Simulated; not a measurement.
Ionisation ladder of thulium, from Tm XLV to Tm LXVI. Each ion is in the ground configuration listed by NIST, and IE = E(next ion) - E(this ion). All-electron calculation, Dirac Kohn-Sham, PBE, spin-unpolarised, spherical densities, point nucleus; open shells are shared between the two j in proportion to 2j + 1. Program: a radial shooting solver on a logarithmic mesh with Libxc functionals.

species    configuration  E (hartree)  IE, Delta-SCF (eV)  IE, NIST (eV)    kind  error (eV)
Tm XLV          [Ar] 3d7  -12116.4765              3675.7           3653  theory       +22.7
Tm XLVI         [Ar] 3d6  -11981.3964              3797.7           3775  theory       +22.7
Tm XLVII        [Ar] 3d5  -11841.8326              3921.2           3895  theory       +26.2
Tm XLVIII       [Ar] 3d4  -11697.7328              4046.0           4075  theory       -29.0
Tm XLIX         [Ar] 3d3  -11549.0454              4172.2           4199  theory       -26.8
Tm L            [Ar] 3d2  -11395.7203              4299.7           4335  theory       -35.3
Tm LI           [Ar] 3d1  -11237.7087              4428.5           4461  theory       -32.5
Tm LII              [Ar]  -11074.9634              4905.6           4812  theory       +93.6
Tm LIII     [Ne] 3s2 3p5  -10894.6843              5021.2           4922  theory       +99.2
Tm LIV      [Ne] 3s2 3p4  -10710.1575              5137.3           5044  theory       +93.3
Tm LV       [Ne] 3s2 3p3  -10521.3651              5253.7           5157  theory       +96.7
Tm LVI      [Ne] 3s2 3p2  -10328.2938              5370.4           5527  theory      -156.6
Tm LVII     [Ne] 3s2 3p1  -10130.9370              5486.9           5656  theory      -169.1
Tm LVIII        [Ne] 3s2   -9929.2975              5924.4           5901  theory       +23.4
Tm LIX          [Ne] 3s1   -9711.5795              6036.5           6023  theory       +13.5
Tm LX               [Ne]   -9489.7405             13717.8          13347  theory      +370.8
Tm LXI      [He] 2s2 2p5   -8985.6219             14037.6          13651  theory      +386.6
Tm LXII     [He] 2s2 2p4   -8469.7510             14359.2          13988  theory      +371.2
Tm LXIII    [He] 2s2 2p3   -7942.0591             14682.4          14300  theory      +382.4
Tm LXIV     [He] 2s2 2p2   -7402.4924             15006.3          15663  theory      -656.7
Tm LXV      [He] 2s2 2p1   -6851.0194             15330.3          16036  theory      -705.7
Tm LXVI         [He] 2s2   -6287.6412             16565.5          16510  theory       +55.5

Reference values: NIST Atomic Spectra Database (exp. = measured, semi-emp. = semi-empirical, theory = theoretical value adopted there). The ionisation energy per charge of the ion left behind rises most, in proportion, at Tm LX ([Ne]), from 102.31 to 228.63 eV. Spin polarisation and multiplet splitting are left out, so open shells lie too high by an amount that depends on their filling. Sharing an open shell by 2j + 1 raises it above the true ground level by a part of the spin-orbit splitting, which enters the differences from NIST. Nuclear size, the Breit interaction and QED, all absent here, shift the 1s and 2s values of heavy ions.

Beside tabulated values, note that spin-unpolarised runs miss the spin-polarisation part of the exchange energy of open shells.

Timing: 23 timed runs behind this needed 0.02 to 0.09 s of wall time each (median 0.06 s), on one thread (processor not recorded).
